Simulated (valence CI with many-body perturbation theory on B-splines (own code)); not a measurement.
## Md XX: calculated level list

Calculated by valence CI with perturbative core correlation (CI+MBPT): four valence electrons over a frozen Dirac-Fock core [Xe] 4f14 5d10, radial functions for each j: 7 s, 7 p, 7 d, 7 f, 4 g, 2 h, with the one-electron correlation potential Σ1, the two-electron term Σ2, the three-electron term Σ3, Breit, model QED; selected CI, second order for the rest, scaled by the run's own slope (own B-spline code, finite nucleus).

No measured spectrum was set against this ion. As an estimate, terms of the open shell hold to a few per cent of their energy, and close levels can change places; configurations with another count of f electrons can be misplaced by thousands of cm⁻¹.

Levels 136 to 180 of 210, with energies above the lowest level, (5f5/2^2 6s^2) J=4. "Leading %" is the weight of the configuration and term that name the level; weights of strongly mixed levels are sums over their largest components and can fall short. In the jj column 3d3/2^4 stands for four electrons in 3d with j = 3/2.

```
No.  Configuration  Term  J  E (cm⁻¹)  Leading %    Second component                   Leading jj
136      5f2 6s 6p   3G°  5    328150         32  21 % 5f2 6s 6p 3H°      5f7/2^2 6s 6p1/2 (93 %)
137      5f2 6s 6p   3P°  2    329390         31  15 % 5f2 6s 6p 3D°      5f7/2^2 6s 6p1/2 (84 %)
138      5f2 6s 6p   3I°  7    331080         36  28 % 5f2 6s 6p 3K°      5f7/2^2 6s 6p1/2 (66 %)
139      5f2 6s 6p   3D°  1    332140         54  16 % 5f2 6s 6p 1P°  5f5/2 5f7/2 6s 6p1/2 (83 %)
140      5f2 6s 6p   3H°  5    332670         27  25 % 5f2 6s 6p 3I°      5f7/2^2 6s 6p1/2 (77 %)
141      5f2 6s 6p   3D°  3    332910         36  18 % 5f2 6s 6p 3F°      5f7/2^2 6s 6p1/2 (90 %)
142      5f2 6s 6p   1G°  4    333820         26  25 % 5f2 6s 6p 3G°      5f7/2^2 6s 6p1/2 (90 %)
143      5f2 6s 6p   1I°  6    337270         27  24 % 5f2 6s 6p 3K°      5f7/2^2 6s 6p1/2 (76 %)
144      5f2 6s 6p   3D°  3    346300         27  24 % 5f2 6s 6p 3F°      5f7/2^2 6s 6p1/2 (93 %)
145      5f2 6s 6p   3D°  2    351110         30  19 % 5f2 6s 6p 1D°      5f7/2^2 6s 6p1/2 (79 %)
146      5f2 6s 6p   3P°  1    353790         36  23 % 5f2 6s 6p 3S°      5f7/2^2 6s 6p1/2 (82 %)
147            5f4    5I  4    356190         62         28 % 5f4 3H               5f5/2^4 (79 %)
148      5f 6s 6p2   3F°  2    365760         39  36 % 5f 6s 6p2 5G°      5f5/2 6s 6p1/2^2 (92 %)
149      5f2 6s 6p   3P°  0    367010         87   7 % 5f2 6s 6p 5D°      5f7/2^2 6s 6p1/2 (90 %)
150      5f 6s 6p2   3F°  3    370740         28  17 % 5f 6s 6p2 5G°      5f5/2 6s 6p1/2^2 (89 %)
151      5f 6s2 6p    3F  3    371040         44   28 % 5f 6s2 6p 1F      5f5/2 6s^2 6p3/2 (98 %)
152            5f4    3F  2    371430         32         18 % 5f4 3D               5f5/2^4 (91 %)
153            5f4    5I  5    374030         82         15 % 5f4 3H         5f5/2^3 5f7/2 (88 %)
154      5f 6s2 6p    3F  2    379250         47   40 % 5f 6s2 6p 3D      5f5/2 6s^2 6p3/2 (98 %)
155      5f 6s2 6p    3G  4    382990         56   23 % 5f 6s2 6p 1G      5f5/2 6s^2 6p3/2 (89 %)
156            5f4    5I  6    384980         64         24 % 5f4 3K         5f5/2^3 5f7/2 (64 %)
157      5f2 6s 6p   3P°  1    385220         61  20 % 5f2 6s 6p 1P°      5f7/2^2 6s 6p1/2 (89 %)
158            5f4    3G  4    385710         25         22 % 5f4 5I         5f5/2^3 5f7/2 (76 %)
159            5f4    5F  1    386200         68         27 % 5f4 3D         5f5/2^3 5f7/2 (93 %)
160      5f 6s2 6p    3D  1    387600         98                          5f5/2 6s^2 6p3/2 (98 %)
161            5f4    3K  7    390570         36         32 % 5f4 5I         5f5/2^3 5f7/2 (76 %)
162            5f4    5F  3    390760         47         27 % 5f4 3G         5f5/2^3 5f7/2 (92 %)
163            5f4    5G  2    392000         45         19 % 5f4 5F         5f5/2^3 5f7/2 (91 %)
164            5f4    5G  3    393320         51         19 % 5f4 3F         5f5/2^3 5f7/2 (95 %)
165            5f4    3K  8    394110         29         22 % 5f4 3M         5f5/2^3 5f7/2 (86 %)
166            5f4    5S  2    396660         38         30 % 5f4 3P         5f5/2^3 5f7/2 (81 %)
167      5f 6s 6p2   3F°  4    399640         35  21 % 5f 6s 6p2 5D°      5f7/2 6s 6p1/2^2 (94 %)
168            5f4    3G  5    401080         30         17 % 5f4 5F         5f5/2^3 5f7/2 (72 %)
169            5f4    3P  0    402710         48         45 % 5f4 5D               5f5/2^4 (85 %)
170            5f4    3K  6    404060         58         30 % 5f4 5I       5f5/2^2 5f7/2^2 (73 %)
171      5f 6s2 6p    3D  3    404580         45   35 % 5f 6s2 6p 1F      5f7/2 6s^2 6p3/2 (98 %)
172            5f4    5F  4    406040         46         15 % 5f4 3F         5f5/2^3 5f7/2 (49 %)
173      5f 6s2 6p    3F  4    406800         52   46 % 5f 6s2 6p 1G      5f7/2 6s^2 6p3/2 (89 %)
174      5f 6s2 6p    3G  5    407010         99                          5f7/2 6s^2 6p3/2 (99 %)
175            5f4    5I  7    408450         49         45 % 5f4 3L       5f5/2^2 5f7/2^2 (64 %)
176      5f 6s 6p2   3G°  3    409680         28  21 % 5f 6s 6p2 1F°      5f7/2 6s 6p1/2^2 (90 %)
177            5f4    5I  8    412140         42         39 % 5f4 3M       5f5/2^2 5f7/2^2 (71 %)
178            5f4    5G  4    414700         42         28 % 5f4 3H       5f5/2^2 5f7/2^2 (85 %)
179            5f4    5F  2    415730         42         26 % 5f4 1D       5f5/2^2 5f7/2^2 (87 %)
180            5f4    3F  4    416290         25         15 % 5f4 3H         5f5/2^3 5f7/2 (64 %)
```

Where two levels of one J and parity lie close, their mixing, g and order are uncertain.

The calculation behind this took 6.8 min on one thread of Intel Xeon at 2.3 GHz. The host was shared, so the time is rough.
